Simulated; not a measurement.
Species: Hs12+. Configuration: [Rn] 5f10. Method: scalar-relativistic Kohn-Sham, r2SCAN, spin-polarised, spherical densities, finite nucleus; open shells are filled with parallel spins first (spin-orbit coupling, left out, can overturn this in heavy ions); meta-GGA in the generalised Kohn-Sham scheme; Fermi nuclear charge, rms radius 5.97 fm (estimated from 0.836 A^(1/3) + 0.57 fm); computed with a radial shooting solver on a logarithmic mesh with Libxc functionals.

Normalised radial functions P(r) = r R(r), r in bohr:

r         5f down    6p up    6d up
0.001277   0.0000   0.0084   0.0001
0.001983   0.0000   0.0164   0.0002
0.003055   0.0000   0.0311   0.0006
0.004705   0.0000   0.0575   0.0018
0.007247   0.0002   0.1017   0.0054
0.01116    0.0007   0.1662   0.0155
0.01733    0.0033   0.2359   0.0426
0.0267     0.0138   0.2467   0.1028
0.04113    0.0518   0.0975   0.2068
0.06335    0.1656  -0.2124   0.3000
0.09758    0.4135  -0.3220   0.2001
0.1515     0.7101   0.1715  -0.2076
0.2334     0.5900   0.4331  -0.3833
0.3595    -0.3042  -0.3998   0.2347
0.5537    -1.2191  -0.4499   0.5548
0.8529    -1.1015   0.8699  -0.4160
1.314     -0.4277   1.0010  -1.0528
2.04      -0.0557   0.2333  -0.4650
3.142     -0.0015   0.0095  -0.0448

5f down: eigenvalue -248.24 eV, 1 radial node at r = 0.319 bohr, <r> = 0.740 bohr, 90 % of the charge inside 1.10 bohr. 6p up: eigenvalue -233.36 eV, 4 radial nodes at r = 0.0477, 0.135, 0.302, 0.648 bohr, <r> = 1.13 bohr, 90 % of the charge inside 1.58 bohr. 6d up (empty): eigenvalue -170.09 eV, 3 radial nodes at r = 0.124, 0.317, 0.735 bohr, <r> = 1.34 bohr, 90 % of the charge inside 1.89 bohr.

Timing: the calculation behind this needed 0.32 s of wall time on one thread (processor not recorded).
